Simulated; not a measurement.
Reactions of CH2FNOSi (`O=C=N[SiH2]F`).

Program: an electronic-structure code. Geometries: PBE0-D4/def2-TZVP. ΔE: electronic, gas phase. CBS: MP2 limit from def2 TZ/QZ plus the TZ coupled-cluster correction, frozen cores. This one scheme is used for every species, atoms too. Functionals use def2-TZVPP. No spin–orbit coupling; open shells (•) take unrestricted orbitals. Spin–orbit coupling would lower the free atoms: a little for F. Each species was taken in one conformer, which may not be the lowest.

```tsv
reaction	r2SCAN-D4 (eV)	ωB97X-V (eV)	CCSD(T)/CBS(def2) (eV)
`O=C=N[SiH2]F` → F• + `O=C=N[SiH2]`•	6.63	6.80	6.93
`O=C=N[SiH2]F` + `N=C=O` → `O=C=N[SiH2]N=C=O` + H–F	0.55	0.52	0.47
`O=C=N[SiH2]F` + `FC[SiH3]` → `FC[SiH2][SiH2]F` + `N=C=O`	1.09	1.12	1.15
`O=C=N[SiH2]F` → `O[Si]1(F)C=N1`	1.36	1.26	1.10
`O=C=N[SiH2]F` → `N=C=O` + `F[SiH]`	3.33	3.24	3.17
`O=C=N[SiH2]F` + PH₃ → `F[SiH2]P` + `N=C=O`	0.82	0.87	0.88
`O=C=N[SiH2]F` + `O[Si](O)(O)O` → `O[Si](O)(O)O[SiH2]F` + `N=C=O`	-0.27	-0.26	-0.27
`O=C=N[SiH2]F` + `OC(O)F` → `OC(F)O[SiH2]F` + `N=C=O`	-0.10	-0.09	-0.09
`O=C=N[SiH2]F` → `[N]=C=O`• + `F[SiH2]`•	5.25	5.45	5.55
`O=C=N[SiH2]F` + `[SiH3]S` → `F[SiH2][SiH2]S` + `N=C=O`	1.08	1.12	1.14
```

Largest T1 diagnostic: 0.026, for `[N]=C=O`•, so its coupled-cluster energy is less sure.

Wall times of runs on species here: PBE0-D4/def2-TZVP vibrational analysis (17 runs), 1.2 s to 4.2 min each. They ran on 2 to 4 threads of various Arm Neoverse processors (where recorded). Some shared hosts; development build.
